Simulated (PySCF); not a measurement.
Results of a calculation; reference values are marked as such.
**CH7GeO3Si**

CH7GeO3Si is a small molecule (built as: Si site whose three back bonds go to OGeH3, OH, OH; end group CH2), neutral, doublet. The structure, one conformer, was relaxed in the gas phase by PBE0-D3(BJ)/def2-SVP. No frequency run checks that it is a minimum.

SMILES: [CH2][Si](O)(O)[O][GeH3]

```xyz
13

Si    0.013    0.731    0.047
O    -0.525   -0.722   -0.506
Ge    0.209   -2.332   -0.251
O     0.937    0.435    1.395
O     1.074    1.478   -0.993
C    -1.469    1.771    0.366
H    -0.480   -3.250   -1.273
H    -0.078   -2.786    1.188
H     1.723   -2.251   -0.520
H     1.791    0.877    1.405
H     0.701    1.834   -1.804
H    -1.404    2.837    0.613
H    -2.483    1.360    0.340
```
Atoms count from 1 in this order.

EPR values by unrestricted B3LYP, IGLO-III on C O Si, def2-TZVP-core on Ge, pcH-1 on H (-core: s and p functions uncontracted, three tight s functions added).

**Question.** Predict g and the largest hyperfine couplings. Where does the spin sit?

**Answer.** g = 2.0023, 2.0023, 2.0030. The spin sits on C6 (104 %, bonded to 1 Si + 2 H) by Mulliken populations.
```tsv
atom	isotope	isotropic (MHz)	dipolar, principal values (MHz)
C6	13C	71.4	-74.5, -74.3, 148.8
H13	1H	-58.3	-36.2, -0.9, 37.0
H12	1H	-57.6	-36.1, -1.1, 37.2
Si1	29Si	51.5	-4.7, 1.3, 3.4
O4	17O	-12.2	-6.8, 3.3, 3.5
O5	17O	0.3	-6.5, 3.2, 3.4
```

**Question.** How do the isotropic couplings move with BHandHLYP?

**Answer.** C6 71.4 to 91.5 MHz, H13 -58.3 to -67.4 MHz, H12 -57.6 to -66.2 MHz, Si1 51.5 to 59.9 MHz.

Hyperfine couplings lack scalar relativity, which matters from Cu on.

The 2 runs behind this took 7 min in all, one thread each of Arm Neoverse V1 on a shared host, launched as `OMP_NUM_THREADS=1 python cluster_run.py task.json out`.
